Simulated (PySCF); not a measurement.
Molecule: `InChI=1S/AsBGeH6O/c1-2-4-3/h2H,1H2,3H3`.

Cartesian coordinates in Å; atom numbers follow the order of the lines, from 1:
```xyz
10

Ge   -1.7343    0.2395   -0.0131
O    -0.4677   -0.9446   -0.1976
B     0.8531   -1.0374   -0.1609
As    2.1004    0.5163    0.2476
H    -2.9541   -0.6248   -0.0176
H    -1.6676    1.1662   -1.1909
H    -1.5285    0.9677    1.2853
H     1.3042   -2.1166   -0.3497
H     1.2120    1.5168   -0.4615
H     2.8914    0.3216   -1.0170
```

Frames of a GFN2-xTB Langevin trajectory at 400 K; GIAO PBE0/pcSseg-1 shieldings in PySCF 2.14.0 with density-fitted response routines, gas phase, non-relativistic; equivalent atoms averaged within each frame.

Chemical shifts δ = σref − σ; $^{73}$Ge (σref 1330.96) vs GeMe4; $^{17}$O (σref 336.08) vs H2O; $^{11}$B (σref 100.07) against BF3·OEt2; $^{75}$As (σref 1988.70) vs AsH3; $^{1}$H (σref 31.72) against TMS, all at this level. The references are static minima.

Q: How do the shifts (ppm) fluctuate along the trajectory?

A: 
```tsv
time (fs)	Ge1	O2	B3	As4	H8	H5/H6/H7	H9/H10
optimised geometry	-91	210.8	61.9	129	6.98	5.18	2.33
250	-80	229.5	62.3	123	7.39	5.71	1.61
425	-82	204.5	69.6	226	6.88	5.28	3.75
625	-92	240.2	56.4	150	6.96	5.83	3.10
800	-71	184.2	60.1	164	8.18	4.34	2.29
1000	-90	185.2	66.9	186	6.08	4.56	3.25
mean of frames	-83	208.7	63.1	170	7.10	5.14	2.80
standard deviation	8	25.5	5.3	39	0.77	0.67	0.85
```

5 frames give an uncertainty of the mean of about the standard deviation over 2.2 at best, since frames this close in time may not be independent; classical motion lacks zero-point vibration, and the reference would need the same averaging.

Time and hardware: 6 timed runs behind this (PBE0/pcSseg-1 NMR shielding; inputs of 10 atoms) needed 15 to 60 s of wall time each (median 15 s), on one thread of Arm Neoverse V1 or Intel Xeon at 2.5 GHz. The hosts were shared, so the times are rough.
